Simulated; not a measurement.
Spin polarisation of the 5f10 shell in the californium ion Cf+. Start: [Rn] 5f(up 5, down 5) 7s(up 0.5, down 0.5); electrons of 5f are moved from spin down to spin up, other shells keep equal spins. Method: scalar-relativistic Kohn-Sham, PBE, spin-polarised, spherical densities, point nucleus; computed with a radial shooting solver on a logarithmic mesh with Libxc functionals.

moment (Bohr magnetons)	E - E(0) (eV)	e(5f up) (eV)	e(5f down) (eV)	7s down minus up (eV)	6p down minus up (eV)
0	0.000	-10.688	-10.688	0.000	0.000
1	-0.139	-10.957	-10.400	0.066	0.370
2	-0.557	-11.208	-10.093	0.133	0.742
3	-1.254	-11.439	-9.767	0.200	1.114
4	-2.230	-11.652	-9.421	0.268	1.489

At moment 4 the spin-polarisation energy is -2.230 eV and the 5f exchange splitting 2.230 eV, that is 0.558 eV per Bohr magneton; E = -I m^2/4 would give I = 0.558 eV.

Cost: 5 timed runs behind this needed 0.38 s of wall time each, on one thread (processor not recorded).
